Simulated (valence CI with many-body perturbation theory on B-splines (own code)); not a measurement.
**Pa⁵⁸⁺: electric-dipole lines**

Method: configuration interaction combined with many-body perturbation theory (CI+MBPT): five valence electrons over a frozen Dirac-Fock core [Ar] 3d10, radial functions for each j: 11 s, 11 p, 10 d, 8 f, 5 g, 2 h, with the one-electron correlation potential Σ1, the two-electron term Σ2, the three-electron term Σ3, Breit, model QED; selected CI, second order for the rest, scaled by the run's own slope (own B-spline code, finite nucleus).

No measured spectrum was set against this ion. As an estimate, large intervals hold to a few tenths of a per cent, small ones and those within an open d or f shell to about a per cent. Among the levels kept, up to 2000 cm⁻¹ of a level comes from second order outside the variational space, and about a tenth of that is noise between levels of different J, which matters for small intervals.

Lines 1 to 50 of 584 in falling wavelength, among levels below 77.679 Ry, chosen from the strongest by gf and those to the six lowest levels. Wavelengths and rates use the calculated energies. Electric multipoles are in the length gauge with retardation, E1 and E2 with the static RPA response of the core. Weak lines are less certain than strong ones. Lines between different terms over intervals too small for the method are left out, as are lines whose strength nearly cancels. Where a level lies close to another of its J and parity, the split of strength between their lines is uncertain. The highest levels of a list are the least certain.

Levels are named by their leading jj configuration (3d3/2^4 stands for four electrons in 3d with j = 3/2), which in mixed levels can hold well under half, so a name can repeat and another be missing. Letters in brackets count levels of one name in rising energy.

```tsv
λ vac (nm)	Upper	Lower	A (s⁻¹)	log gf	Branch %
10.49	(4s 4p1/2^2 4d3/2^2) J=5/2	(4s^2 4p1/2 4d3/2^2) J=3/2	1.39e+10	-0.86	8.7
10.20	(4s 4p1/2 4p3/2^2 4d3/2) J=7/2 [a]	(4s^2 4p3/2^2 4d3/2) J=5/2	8.86e+09	-0.96	0.6
9.980	(4s 4p1/2^2 4p3/2 4d3/2) J=7/2	(4s^2 4p1/2 4p3/2 4d3/2) J=5/2 [b]	1.44e+10	-0.76	15.8
9.773	(4s 4p1/2^2 4d3/2 4d5/2) J=9/2	(4s^2 4p1/2 4d3/2 4d5/2) J=7/2 [b]	1.35e+10	-0.71	4.9
9.521	(4s 4p1/2 4p3/2^2 4d3/2) J=9/2	(4s^2 4p3/2^2 4d3/2) J=7/2	2.04e+10	-0.56	1.6
9.353	(4s 4p1/2^2 4p3/2 4f5/2) J=7/2 [a]	(4s^2 4p1/2 4p3/2 4f5/2) J=5/2 [c]	1.04e+10	-0.96	1.0
9.265	(4s 4p1/2^2 4d3/2^2) J=1/2	(4s^2 4p1/2 4d3/2^2) J=1/2	4.26e+10	-0.96	23.1
9.198	(4s 4p1/2^2 4p3/2 4d5/2) J=9/2	(4s^2 4p1/2 4p3/2 4d5/2) J=9/2	1.64e+10	-0.68	34.4
9.080	(4s 4p1/2^2 4p3/2 4f7/2) J=11/2	(4s^2 4p1/2 4p3/2 4f7/2) J=11/2	1.83e+10	-0.57	4.1
9.071	(4s 4p1/2 4p3/2^2 4d3/2) J=5/2 [c]	(4s^2 4p3/2^2 4d3/2) J=3/2 [b]	1.59e+10	-0.93	0.4
9.025	(4s 4p1/2^2 4p3/2 4d5/2) J=7/2 [a]	(4s^2 4p1/2 4p3/2 4d5/2) J=5/2 [b]	1.48e+10	-0.84	1.7
8.949	(4s 4p1/2^2 4p3/2 4f5/2) J=9/2	(4s^2 4p1/2 4p3/2 4f7/2) J=7/2 [a]	2.10e+10	-0.60	1.9
8.926	(4s 4p1/2^2 4p3/2^2) J=5/2	(4s^2 4p1/2 4p3/2^2) J=5/2	1.85e+10	-0.88	2.8
8.865	(4s 4p1/2^2 4d5/2^2) J=9/2	(4s^2 4p1/2 4d5/2^2) J=9/2	1.99e+10	-0.63	1.2
8.861	(4s 4p1/2 4p3/2^2 4d5/2) J=11/2	(4s^2 4p3/2^2 4d5/2) J=9/2	2.75e+10	-0.41	3.9
8.850	(4s 4p1/2^2 4p3/2 4f7/2) J=9/2 [a]	(4s^2 4p1/2 4p3/2 4f7/2) J=9/2 [b]	1.60e+10	-0.73	2.6
8.848	(4s 4p1/2^2 4d5/2^2) J=9/2	(4s^2 4p1/2 4d5/2^2) J=7/2	3.24e+10	-0.42	1.9
8.817	(4s 4p1/2^2 4p3/2 4f7/2) J=9/2 [a]	(4s^2 4p1/2 4p3/2 4f7/2) J=7/2 [c]	2.53e+10	-0.53	4.2
8.792	(4s 4p1/2^2 4d3/2^2) J=3/2	(4s^2 4p1/2 4d3/2^2) J=5/2	3.83e+10	-0.75	25.5
8.771	(4s 4p1/2^2 4p3/2 4f5/2) J=9/2	(4s^2 4p1/2 4p3/2 4f5/2) J=9/2	2.08e+10	-0.62	1.9
8.770	(4s 4p1/2^2 4p3/2 4f7/2) J=7/2 [a]	(4s^2 4p1/2 4p3/2 4f7/2) J=5/2 [a]	1.53e+10	-0.85	2.3
8.724	(4s 4p1/2^2 4p3/2 4f7/2) J=11/2	(4s^2 4p1/2 4p3/2 4f7/2) J=9/2 [a]	3.21e+10	-0.36	7.2
8.724	(4s 4p1/2^2 4d3/2 4d5/2) J=7/2 [a]	(4s^2 4p1/2 4d3/2 4d5/2) J=5/2	1.37e+10	-0.90	2.9
8.701	(4s 4p1/2 4p3/2^2 4d5/2) J=9/2 [b]	(4s^2 4p3/2^2 4d5/2) J=7/2	2.83e+10	-0.49	3.0
8.669	(4s 4p1/2^2 4p3/2 4d5/2) J=9/2	(4s^2 4p1/2 4p3/2 4d5/2) J=7/2 [a]	3.11e+10	-0.45	65.4
8.661	(4s 4p1/2 4p3/2^2 4d5/2) J=7/2 [e]	(4s^2 4p3/2^2 4d5/2) J=5/2 [b]	2.94e+10	-0.58	0.8
8.611	(4s 4p1/2^2 4d5/2^2) J=5/2	(4s^2 4p1/2 4d5/2^2) J=5/2	2.70e+10	-0.74	1.6
8.610	(4s 4p1/2^2 4p3/2 4d5/2) J=5/2 [a]	(4s^2 4p1/2 4p3/2 4d5/2) J=5/2 [a]	2.38e+10	-0.80	2.6
8.605	(4s 4p1/2^2 4p3/2 4d3/2) J=7/2	(4s^2 4p1/2 4p3/2 4d3/2) J=7/2	2.33e+10	-0.68	25.6
8.594	(4s 4p1/2^2 4d5/2^2) J=5/2	(4s^2 4p1/2 4d5/2^2) J=3/2	3.20e+10	-0.67	2.0
8.587	(4s 4p1/2^2 4p3/2 4d3/2) J=5/2 [a]	(4s^2 4p1/2 4p3/2 4d3/2) J=5/2 [a]	2.29e+10	-0.82	25.9
8.583	(4s 4p1/2^2 4d3/2 4d5/2) J=7/2 [a]	(4s^2 4p1/2 4d3/2 4d5/2) J=7/2 [a]	2.41e+10	-0.67	5.1
8.573	(4s 4p1/2^2 4d3/2 4d5/2) J=5/2 [a]	(4s^2 4p1/2 4d3/2 4d5/2) J=5/2	2.11e+10	-0.86	3.7
8.572	(4s 4p1/2^2 4p3/2 4f5/2) J=7/2 [a]	(4s^2 4p1/2 4p3/2 4f5/2) J=7/2	2.01e+10	-0.75	1.9
8.553	(4s 4p1/2^2 4p3/2 4f7/2) J=3/2	(4s^2 4p1/2 4p3/2 4f7/2) J=5/2 [b]	3.85e+10	-0.77	7.2
8.515	(4s 4p1/2^2 4p3/2 4f5/2) J=7/2 [a]	(4s^2 4p1/2 4p3/2 4f5/2) J=5/2 [a]	1.56e+10	-0.87	1.5
8.495	(4p1/2^2 4p3/2^3) J=3/2	(4s 4p1/2 4p3/2^3) J=3/2 [b]	2.53e+10	-0.96	0.6
8.489	(4s 4p1/2^2 4p3/2^2) J=5/2	(4s^2 4p1/2 4p3/2^2) J=3/2	2.65e+10	-0.76	4.0
8.462	(4s 4p1/2^2 4d3/2 4d5/2) J=9/2	(4s^2 4p1/2 4d3/2 4d5/2) J=9/2	2.58e+10	-0.56	9.4
8.459	(4s 4p1/2^2 4p3/2 4d5/2) J=7/2 [b]	(4s^2 4p1/2 4p3/2 4d5/2) J=5/2 [b]	1.38e+10	-0.93	0.6
8.457	(4s 4p1/2^2 4d5/2^2) J=1/2	(4s^2 4p1/2 4d5/2^2) J=1/2	6.41e+10	-0.86	4.5
8.455	(4s 4p1/2^2 4p3/2 4d5/2) J=5/2 [a]	(4s^2 4p1/2 4p3/2 4d5/2) J=3/2 [a]	3.05e+10	-0.71	3.3
8.448	(4s 4p1/2 4p3/2^3) J=5/2	(4s^2 4p3/2^3) J=3/2	3.02e+10	-0.71	1.4
8.437	(4s 4p1/2^2 4d3/2 4d5/2) J=5/2 [a]	(4s^2 4p1/2 4d3/2 4d5/2) J=7/2 [a]	1.78e+10	-0.94	3.1
8.407	(4s 4p1/2^2 4p3/2 4f7/2) J=5/2 [a]	(4s^2 4p1/2 4p3/2 4f7/2) J=7/2 [b]	2.42e+10	-0.81	2.7
8.398	(4s 4p1/2^2 4p3/2 4f5/2) J=7/2 [b]	(4s^2 4p1/2 4p3/2 4f7/2) J=7/2 [b]	1.48e+10	-0.90	0.6
8.363	(4s 4p1/2^2 4d3/2^2) J=5/2	(4s^2 4p1/2 4d3/2^2) J=5/2	3.33e+10	-0.68	20.8
8.303	(4s 4p1/2^2 4p3/2 4d5/2) J=3/2 [b]	(4s^2 4p1/2 4p3/2 4d5/2) J=1/2	2.72e+10	-0.95	1.1
8.284	(4s 4p1/2^2 4p3/2 4f5/2) J=5/2 [b]	(4s^2 4p1/2 4p3/2 4f5/2) J=5/2 [c]	1.81e+10	-0.95	0.8
8.283	(4s 4p1/2 4p3/2^2 4d5/2) J=7/2 [d]	(4s^2 4p3/2^2 4d5/2) J=5/2 [a]	2.27e+10	-0.73	0.5
```

The run behind this took 9.3 min (wall time) on one thread of Arm Neoverse N1. The host was shared with other jobs, which can slow a run.
